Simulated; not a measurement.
Species: the platinum ion Pt3+. Configuration: [Xe] 4f14 5d7 (the NIST ground configuration).

Method: scalar-relativistic Kohn-Sham, PW91, spin-polarised, spherical densities, finite nucleus; open shells are filled with parallel spins first (spin-orbit coupling, left out, can overturn this in heavy ions); Fermi nuclear charge, rms radius 5.427 fm; computed with a radial shooting solver on a logarithmic mesh with Libxc functionals.

Energy parts (eV):
| part | energy |
|---|---|
| total | -500940.96 |
| kinetic | 558402.18 |
| electron-nucleus | -1241909.92 |
| Hartree | 192222.21 |
| exchange-correlation | -9655.44 |

Orbitals (lengths in bohr, moments of r in powers of bohr; r(max) is where P^2 peaks):
| orbital | occ. | eigenvalue (eV) | r(max) |
|---|---|---|---|
| 1s down | 1 | -78438.61 | 0.01062 |
| 1s up | 1 | -78438.60 | 0.01062 |
| 2s up | 1 | -13810.20 | 0.06123 |
| 2s down | 1 | -13809.98 | 0.06123 |
| 2p up | 3 | -11977.67 | 0.05058 |
| 2p down | 3 | -11977.49 | 0.05058 |
| 3s up | 1 | -3271.144 | 0.1726 |
| 3s down | 1 | -3271.061 | 0.1726 |
| 3p up | 3 | -2737.205 | 0.1717 |
| 3p down | 3 | -2737.112 | 0.1717 |
| 3d up | 5 | -2157.017 | 0.1398 |
| 3d down | 5 | -2156.857 | 0.1398 |
| 4s up | 1 | -730.7958 | 0.3899 |
| 4s down | 1 | -730.5776 | 0.3899 |
| 4p up | 3 | -555.6021 | 0.4100 |
| 4p down | 3 | -555.3973 | 0.4100 |
| 4d up | 5 | -342.5324 | 0.4181 |
| 4d down | 5 | -342.2941 | 0.4181 |
| 5s up | 1 | -137.7587 | 0.8693 |
| 5s down | 1 | -136.1892 | 0.8668 |
| 4f up | 7 | -105.8177 | 0.3849 |
| 4f down | 7 | -105.4611 | 0.3849 |
| 5p up | 3 | -91.7884 | 0.9768 |
| 5p down | 3 | -89.8413 | 0.9730 |
| 5d up | 5 | -39.8065 | 1.228 |
| 5d down | 2 | -37.6007 | 1.224 |

The highest occupied level is 5d down at -37.601 eV. The density falls to 0.001 e/bohr^3 at r = 3.33 bohr. Spin moment in Bohr magnetons: 3. The electron density at the nucleus is 2.116e+06 e/bohr^3 (large components only). For comparison, the ionisation energy in NIST's Atomic Spectra Database is 43 eV (theoretical). In exact Kohn-Sham theory the highest level is minus the ionisation energy, but local and semilocal functionals leave it too shallow, through self-interaction and a potential that decays too fast; potentials with the right tail come closer. The spin density at the nucleus is -17.31 e/bohr^3 (1s -0.19, 2s -1.92, 3s 0.07, 4s 2.09, 5s -17.36). Summed over all electrons, <r^2> = 37.46 bohr^2, which gives a Langevin (diamagnetic) susceptibility term of -29.7 x 10^-6 cm^3/mol.

Time and hardware: the run behind this took 0.28 s on one thread (processor not recorded).
